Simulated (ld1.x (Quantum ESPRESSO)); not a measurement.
Pseudopotential generation for Ho: PAW, LDA (PZ), scalar-relativistic.

Input for ld1.x (Quantum ESPRESSO) 7.5:

```
&input
   title='Ho', zed=67., rel=1, dft='PZ', iswitch=3,
   config='[Xe] 4f11 5d0.5 6s1.5 6p0',
   nld=4, rlderiv=3.85, eminld=-4.0, emaxld=5.0, deld=0.02
 /
 &inputp
   pseudotype=3, lpaw=.true., tm=.true., lloc=-1, rcloc=3.35,
   nlcc=.true., new_core_ps=.true., rcore=1.35,
   which_augfun='BESSEL', rmatch_augfun=1.05,
   file_pseudopw='Ho.UPF', file_wfcaegen='ae.wfc', file_wfcncgen='nc.wfc', file_beta='beta', file_chi='chi', file_wfcusgen='us.wfc'
 /
8
6S  1  0   1.50   0.00  2.65  3.55  0.0
6S  1  0   0.00   0.65  2.65  3.55  0.0
5P  2  1   6.00   0.00  2.15  2.70  0.0
6P  3  1   0.00   0.00  2.15  2.70  0.0
5D  3  2   0.50   0.00  2.55  3.25  0.0
5D  3  2   0.00   0.55  2.55  3.25  0.0
4F  4  3  11.00   0.00  1.20  1.35  0.0
4F  4  3   0.00   0.80  1.20  1.35  0.0
 &test
   configts(1)='4f11 5p6 5d0.5 6s1.5 6p0'
 /
```

Command:

```bash
ld1.x < Ho.in > Ho.out
```

Output (shortened: banner, matrices, multipoles, cross overlaps and the repeated all-electron block are left out):

```
[... start of the log left out ...]

     ------------------- End of pseudopotential generation -------------------

     Computing logarithmic derivative in   3.86351

       Warning: n=1, l=0 expected 0 nodes, found 1
       Setting wfc to zero for this iteration
       (This warning will only be printed once per wavefunction)

       Zero norm: self consistency problem; state:  4 (l=  0, j=0.0)

       Warning: n=4, l=3 expected 0 nodes, found 1
       Setting wfc to zero for this iteration
       (This warning will only be printed once per wavefunction)

       Zero norm: self consistency problem; state:  1 (l=  3, j=0.0)

       Warning: n=2, l=1 expected 0 nodes, found 1
       Setting wfc to zero for this iteration
       (This warning will only be printed once per wavefunction)

       Zero norm: self consistency problem; state:  2 (l=  1, j=0.0)
       Zero norm: self consistency problem; state:  4 (l=  0, j=0.0)
       Zero norm: self consistency problem; state:  1 (l=  3, j=0.0)
       Zero norm: self consistency problem; state:  4 (l=  0, j=0.0)
       Zero norm: self consistency problem; state:  1 (l=  3, j=0.0)
       Zero norm: self consistency problem; state:  2 (l=  1, j=0.0)

 %%%%%%%%%%%%%%%%%%%%%%%%%%%%%%%%%%%%%%%%%%%%%%%%%%%%%%%%%%%%%%%%%%%%%%%%%%%%%%
     Error in routine new_paw_hamiltonian (1):
     negative rho
 %%%%%%%%%%%%%%%%%%%%%%%%%%%%%%%%%%%%%%%%%%%%%%%%%%%%%%%%%%%%%%%%%%%%%%%%%%%%%%

     stopping ...
```

The run stopped because the pseudo-density turned negative during the self-consistent test, most likely because a state had been found with a wrong node count and its wave set to zero before.

The run took about 0.66 s on one core of a shared server CPU.
